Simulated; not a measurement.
Start from `C[N](C)[Ga]([OH])[Cl]` and change one atom or group to get `C[N](C)[Ga]([NH2])[OH]`.

PBE0-D4/def2-TZVP geometries, multiplicity 1. Each molecule was computed in one conformer, which needn't be the lowest.

Scalar relativity is left out up to krypton.

| property | `C[N](C)[Ga]([OH])[Cl]` |
| --- | --- |
| size of the dipole moment (PBE/def2-TZVPP) / D | 1.13 |
| LUMO energy (ωB97M-V/def2-TZVPP) / eV | 1.21 |
| HOMO–LUMO gap (ωB97M-V/def2-TZVPP) / eV | 10.10 |
| HOMO–LUMO gap (PBE/def2-TZVPP) / eV | 3.76 |
| LUMO energy (PBE/def2-TZVPP) / eV | -1.56 |
| LUMO energy (PBE0/def2-TZVPP) / eV | -0.61 |

Q: Give the same properties after the change, and the shifts. (Best estimate.)

A: the program gave:
| property | `C[N](C)[Ga]([NH2])[OH]` | shift |
| --- | --- | --- |
| size of the dipole moment (PBE/def2-TZVPP) / D | 1.59 | 0.46 |
| LUMO energy (ωB97M-V/def2-TZVPP) / eV | 1.61 | 0.40 |
| HOMO–LUMO gap (ωB97M-V/def2-TZVPP) / eV | 10.07 | -0.03 |
| HOMO–LUMO gap (PBE/def2-TZVPP) / eV | 3.88 | 0.12 |
| LUMO energy (PBE/def2-TZVPP) / eV | -0.97 | 0.59 |
| LUMO energy (PBE0/def2-TZVPP) / eV | -0.05 | 0.56 |

With PBE0 the HOMO rises by 0.44 eV and the LUMO rises by 0.56 eV, so the gap widens by about 0.12 eV. PBE moves the HOMO by 0.47 eV and ωB97M-V by 0.43 eV. Dipoles are sizes alone; their direction can turn.

Positive LUMOs are unbound, so they and the gaps depend on the basis.

Wall-clock times of runs on species here (13 to 15 atoms): PBE0-D4/def2-TZVPP single point (2 runs), 2.6 to 4.8 s each; wB97M-V/def2-TZVPP single point (2 runs), 4.6 to 14 s each; PBE0-D4/def2-TZVP relaxation (2 runs), 23 to 48 s each. They ran on one NVIDIA H100 GPU, with 2 threads of AMD EPYC 7R13. The hosts and some GPUs were shared with other jobs. The program was a development build.
